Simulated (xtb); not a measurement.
The xtb input:
```
$ xtb mol.xyz --gfn 2 --chrg 1 --opt vtight --json

# file mol.xyz
7

C     -0.05126127     0.76885862     0.14602456
S     -0.04528874    -1.08126090     0.10561081
H      1.25667333    -1.21730278     0.05787433
H     -1.09290122     1.00591837     0.12133068
H      0.37774494     1.13563411     1.01025179
H      0.41662679     1.15318309    -0.80252446
H     -0.95448228    -1.83146701    -0.70817991
```

### Question
What does this run give for the HOMO-LUMO gap, total energy at the end of the optimisation?

### Answer

The HOMO-LUMO gap is 6.48 eV and the total energy at the end of the optimisation is -7.4511 Eh.
